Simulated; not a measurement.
Reactions of CH$_{5}$ClN$_{2}$Si, SMILES `N=C(N)[SiH2]Cl`.

Program: an electronic-structure code. Geometries: PBE0-D4/def2-TZVP. ΔE: electronic, gas phase. CCSD(T)/CBS adds triple-zeta CCSD(T) − MP2 to the extrapolated MP2 energy (def2 sets, frozen cores). This one scheme is used for every species, atoms too. DFT in def2-TZVPP. B3LYP here is the variant with VWN-RPA as its local correlation; programs differ in this. No spin–orbit coupling; open shells (•) take unrestricted orbitals. Spin–orbit coupling would lower the free atoms: a little for C, Cl, Si. For Se outer-core shells are correlated without core-valence functions, so the limit isn't a true one: a few kJ/mol of doubt a bond, and 10 to 20 or more in all where bonds break to atoms. Scalar relativity is left out up to krypton. One conformer a species, not always the lowest.

```tsv
reaction	ωB97M-V (eV)	ωB97X-V (eV)	B3LYP-D4 (eV)	CCSD/CBS(def2) (eV)
`N=C(N)[SiH2]Cl` + H₂ → `N=C(N)[SiH3]` + HCl	0.91	0.88	0.90	0.86
`N=C(N)[SiH2]Cl` + `[SiH3][SeH]` → `N=C(N)[Se][SiH3]` + `[SiH3]Cl`	0.24	0.23	0.20	0.24
`N=C(N)[SiH2]Cl` + H₂Se → `N=C([SeH])[SiH2]Cl` + NH₃	0.22	0.26	0.19	0.14
`N=C(N)[SiH2]Cl` → C• + Cl• + 5 H• + 2 N• + Si•	37.00	37.03	36.91	35.98
`N=C(N)[SiH2]Cl` + `N[SiH3]` → `N=C(N)[SiH2]N` + `[SiH3]Cl`	-0.05	-0.05	-0.03	-0.05
`N=C(N)[SiH2]Cl` + CH₄ → `C[SiH2]C(=N)N` + HCl	1.10	1.10	1.13	1.10
`N=C(N)[SiH2]Cl` + NH₃ → `N=C(N)[SiH2]N` + HCl	0.48	0.48	0.49	0.48
`N=C(N)[SiH2]Cl` → `N=C(N)Cl` + `[SiH2]`	3.66	3.78	3.63	3.71
```

**Question.** Give the CCSD(T)/CBS values in the same order. (An estimate is asked.)

**Answer.** The program gave: 0.89, 0.20, 0.09, 36.69, -0.05, 1.09, 0.48, 3.73 eV.

Largest T1 diagnostic: 0.014, for `[SiH2]`.

Wall times of runs on species here (2 to 13 atoms): PBE0-D4/def2-TZVPP single point (16 runs), 0.05 to 14 s each; B97M-V/def2-TZVPP single point (11 runs), 0.15 to 16 s each; PBE0-D4/def2-TZVP relaxation (16 runs), 0.15 s to 3.5 min each; PBE0-D4/def2-TZVP vibrational analysis (11 runs), 0.15 s to 4.4 min each. They ran on 2 to 4 threads of various AMD EPYC, Arm Neoverse and Intel Xeon processors (where recorded). Some hosts were shared, and the program was a development build.
